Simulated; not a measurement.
Reactions of CH4BrNSi, SMILES `C=N[SiH2]Br`.

Isolated molecules relaxed with PBE0-D4/def2-TZVP; ΔE leaves out vibrations. CBS: MP2 limit from def2 TZ/QZ plus the TZ coupled-cluster correction, frozen cores. This one scheme is used for every species. For Br outer-core shells are correlated without core-valence functions, which leaves a few kJ/mol of doubt a bond. Scalar relativity is left out up to krypton. One conformer a species, not always the lowest.

Problem. Order these by ΔE at CCSD(T)/CBS, lowest first. (Best estimate.)
A. `C=N[SiH2]Br` + silanol → `C=N[SiH2]O[SiH3]` + HBr
B. `C=N[SiH2]Br` + silanol → `O[SiH2][SiH2]Br` + `C=N`
C. `C=N[SiH2]Br` + ethylene → `C=C[SiH2]Br` + `C=N`
D. `C=N[SiH2]Br` + `B1CN1` → `C=N[SiH2]N1BC1` + HBr

Solution. A (-25.3 kJ/mol), D (+14.8 kJ/mol), C (+32.7 kJ/mol), B (+41.4 kJ/mol).

Largest T1 diagnostic: 0.014, for `C=N[SiH2]N1BC1`.

Wall times of runs on species here: PBE0-D4/def2-TZVP vibrational analysis (9 runs), 3.5 s to 2 min each. They ran on 2 to 4 threads of various AMD EPYC, Arm Neoverse and Intel Xeon processors (where recorded). Some shared hosts; development build.
